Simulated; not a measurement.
All-electron atom: neutral samarium in [Xe] 4f6 6s2. Method: non-relativistic Kohn-Sham, revPBE, spin-polarised, spherical densities, point nucleus; open shells are filled with parallel spins first (spin-orbit coupling, left out, can overturn this in heavy ions); relativity is left out, which matters for an element this heavy; computed with a radial shooting solver on a logarithmic mesh with Libxc functionals.

Local quantities along the radius. ELF = 1/(1 + alpha^2) is the electron localisation function; alpha = (tau - tau_W)/tau_unif compares the Pauli kinetic energy density with that of the uniform gas (summed over spins); s = |grad rho|/(2 (3 pi^2)^(1/3) rho^(4/3)) is the reduced gradient.

| r (bohr) | ELF | alpha | s |
|---|---|---|---|
| 0.001105 | 1.000 | 0.02182 | 0.3792 |
| 0.001296 | 0.999 | 0.02253 | 0.3821 |
| 0.001509 | 0.999 | 0.02334 | 0.3855 |
| 0.001771 | 0.999 | 0.02438 | 0.3896 |
| 0.002062 | 0.999 | 0.02560 | 0.3942 |
| 0.002419 | 0.999 | 0.02717 | 0.4000 |
| 0.002817 | 0.999 | 0.02904 | 0.4064 |
| 0.003305 | 0.999 | 0.03152 | 0.4145 |
| 0.003848 | 0.999 | 0.03453 | 0.4236 |
| 0.004516 | 0.999 | 0.03863 | 0.4349 |
| 0.005257 | 0.998 | 0.04376 | 0.4478 |
| 0.006169 | 0.997 | 0.05103 | 0.4639 |
| 0.007182 | 0.996 | 0.06051 | 0.4821 |
| 0.008428 | 0.994 | 0.07461 | 0.5050 |
| 0.009811 | 0.991 | 0.09405 | 0.5307 |
| 0.01151 | 0.985 | 0.1247 | 0.5624 |
| 0.0134 | 0.972 | 0.1697 | 0.5968 |
| 0.01573 | 0.943 | 0.2451 | 0.6361 |
| 0.01831 | 0.885 | 0.3609 | 0.6724 |
| 0.02149 | 0.764 | 0.5558 | 0.6996 |
| 0.02522 | 0.582 | 0.8471 | 0.6963 |
| 0.02936 | 0.418 | 1.180 | 0.6424 |
| 0.03445 | 0.329 | 1.429 | 0.5250 |
| 0.04011 | 0.339 | 1.395 | 0.3923 |
| 0.04707 | 0.443 | 1.122 | 0.2960 |
| 0.05479 | 0.585 | 0.8423 | 0.2742 |
| 0.0643 | 0.698 | 0.6582 | 0.3096 |
| 0.07485 | 0.731 | 0.6070 | 0.3726 |
| 0.08784 | 0.677 | 0.6912 | 0.4432 |
| 0.1023 | 0.538 | 0.9264 | 0.4788 |
| 0.12 | 0.386 | 1.261 | 0.4315 |
| 0.1397 | 0.359 | 1.337 | 0.3125 |
| 0.1639 | 0.481 | 1.039 | 0.2292 |
| 0.1909 | 0.647 | 0.7392 | 0.2551 |
| 0.224 | 0.737 | 0.5969 | 0.3624 |
| 0.2607 | 0.699 | 0.6563 | 0.5034 |
| 0.306 | 0.465 | 1.073 | 0.6223 |
| 0.3562 | 0.236 | 1.800 | 0.5212 |
| 0.418 | 0.285 | 1.584 | 0.2259 |
| 0.4866 | 0.559 | 0.8874 | 0.1682 |
| 0.5711 | 0.731 | 0.6074 | 0.2847 |
| 0.6702 | 0.724 | 0.6180 | 0.4456 |
| 0.7802 | 0.592 | 0.8304 | 0.5969 |
| 0.9156 | 0.379 | 1.280 | 0.6802 |
| 1.066 | 0.288 | 1.571 | 0.6046 |
| 1.251 | 0.391 | 1.247 | 0.4959 |
| 1.456 | 0.580 | 0.8515 | 0.5325 |
| 1.709 | 0.672 | 0.6992 | 0.7006 |
| 1.989 | 0.607 | 0.8050 | 0.9451 |
| 2.334 | 0.364 | 1.323 | 1.246 |
| 2.718 | 0.139 | 2.487 | 1.398 |
| 3.189 | 0.088 | 3.220 | 1.141 |
| 3.713 | 0.226 | 1.848 | 0.8286 |
| 4.357 | 0.729 | 0.6092 | 0.8899 |
| 5.072 | 0.963 | 0.1948 | 1.234 |
| 5.952 | 0.996 | 0.06583 | 1.831 |
| 6.929 | 0.999 | 0.02766 | 2.666 |
| 8.132 | 1.000 | 0.01355 | 4.089 |
| 9.467 | 1.000 | 0.008639 | 6.611 |
| 11.11 | 1.000 | 0.006919 | 12.13 |
| 12.93 | 1.000 | 0.006926 | 23.85 |
| 15.18 | 1.000 | 0.008362 | 54.35 |

On this mesh the ELF has minima near r = 0.034, 0.14, 0.36, 1.1, 3.2 bohr, which separate the shells, and maxima near 0.075 (0.73), 0.22 (0.74), 0.57 (0.73), 1.7 (0.67).

Time and hardware: the run behind this took 0.2 s of wall time on one thread (processor not recorded).
